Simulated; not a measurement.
Values are calculated unless marked as measured or tabulated.
Q: Successive ionisation energies (eV) of one element, from differences of total energies of ions in their ground configurations, starting at charge 66: 5117.4, 5208.0, 5458.0, 5547.2, 8728.8, 8914.1, 9100.8, 9288.9, 9478.4, 9669.3, 10147.3, 10348.7, 10551.5, 10755.5, 11316.1, 11490.0, 11664.2, 11838.5, 13502.4, 13702.2, 14139.9, 14322.2. Level of theory: Dirac Kohn-Sham, exchange-only PBE, spin-unpolarised, spherical densities, finite nucleus; open shells fill j = l - 1/2 first; Fermi nuclear charge, rms radius 5.84 fm (estimated from 0.836 A^(1/3) + 0.57 fm) (a radial shooting solver on a logarithmic mesh with Libxc functionals). Which element is it?

A: Californium (Z = 98). The first species listed is Cf66+ in [Ar] 3d10 4s2 4p2, the last Cf87+ in [Ne] 3s1.

Timing: 23 timed runs behind this took 0.03 to 0.09 s of wall time each (median 0.07 s), on one thread (processor not recorded).
